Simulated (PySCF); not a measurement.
The PySCF input:
```python
from pyscf import gto, scf, cc

mol = gto.Mole()
mol.atom = '''
    C     0.80227852    1.76477179   -0.15694418
    C     0.52141927    0.40038107    0.33521225
    C    -0.74490807   -0.31053583    0.05376212
    C    -0.53438974   -1.81153526   -0.16655504
    H     1.85278878    1.87333439   -0.43366452
    H    -1.48498727   -2.30741758   -0.34953270
    H     0.60506598    2.52119607    0.61469385
    H     0.18232470    2.00638185   -1.01869520
    H    -0.07242301   -2.26159652    0.70904246
    H     0.11552400   -1.97990561   -1.02198077
    H     1.21029694   -0.04478302    1.03354459
    H    -1.22945641    0.12710158   -0.82320378
    H    -1.44553349   -0.19280169    0.89694506
'''
mol.basis = '6-31g'
mol.spin = 1
mol.verbose = 4
mol.build()

mf = scf.UHF(mol)
mf.kernel()

mycc = cc.CCSD(mf)
mycc.kernel()
print('E(CCSD) = %.10f' % mycc.e_tot)
```

Question: What SCF-reference dipole moment does CCSD/6-31G in PySCF give?

Answer: 0.12 D

Question: Predict the total energy from CCSD/6-31G.

Answer: -157.0115 Eh

Question: Estimate the number of basis functions that CCSD/6-31G returns for this input.

Answer: 54

Question: Estimate the SCF-reference Mulliken (on the basis functions themselves) charges in atom order that CCSD/6-31G returns for this input.

Answer: C1 -0.50, C2 -0.09, C3 -0.35, C4 -0.44, H5 0.16, H6 0.15, H7 0.16, H8 0.16, H9 0.15, H10 0.15, H11 0.15, H12 0.15, H13 0.16

Question: What coupled-cluster correlation energy (without the perturbative part) does CCSD/6-31G give?

Answer: -0.4038 Eh

Question: What is the computed SCF-reference HOMO energy (CCSD/6-31G)?

Answer: -8.61 eV

These values belong to the state on which the SCF converged, which isn't shown to be the lowest.
